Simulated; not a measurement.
Exchange energies: the exact (Fock) value of the Kohn-Sham orbitals and density-functional approximations, in hartree. Species: Og [Rn] 5f14 6d10 7s2 7p6; As [Ar] 3d10 4s2 4p3; In3+ [Kr] 4d10; Mc [Rn] 5f14 6d10 7s2 7p3; Ba [Xe] 6s2. All-electron calculation, non-relativistic Kohn-Sham, exchange-only LDA, spin-polarised, spherical densities, point nucleus. Program: a radial shooting solver on a logarithmic mesh with Libxc functionals. Every spin shell is full or empty, so the densities are truly spherical. Functionals are evaluated on that one density, not self-consistently.

functional        Og        As      In3+        Mc        Ba
exact       -645.552  -81.2572  -153.005  -620.246  -188.909
LDA          -624.79   -76.713   -145.47   -600.08   -180.15
PBEsol       -635.45   -79.258   -149.48   -610.44   -184.80
PW91         -645.55   -81.391   -152.95   -620.24   -188.92
OPTX         -660.35   -82.013   -154.86   -634.32   -191.43
WC           -641.96   -80.554   -151.63   -616.75   -187.38
AM05         -625.65   -77.102   -146.01   -600.93   -180.70
G96          -648.45   -81.626   -153.51   -623.02   -189.60
EV93         -641.46   -81.430   -152.56   -616.36   -188.21
APBE         -646.45   -81.742   -153.44   -621.13   -189.47
TPSS         -642.08   -81.312   -152.55   -616.94   -188.29
revTPSS      -639.76   -80.725   -151.58   -614.67   -187.15
SCAN         -645.00   -81.535   -153.25   -619.78   -189.16
Tao-Mo       -640.11   -80.846   -151.75   -615.00   -187.35
MVS          -645.39   -81.352   -153.11   -620.17   -188.98

Timing: 5 timed runs behind this took 0.16 to 0.34 s of wall time each (median 0.22 s), on one thread (processor not recorded).
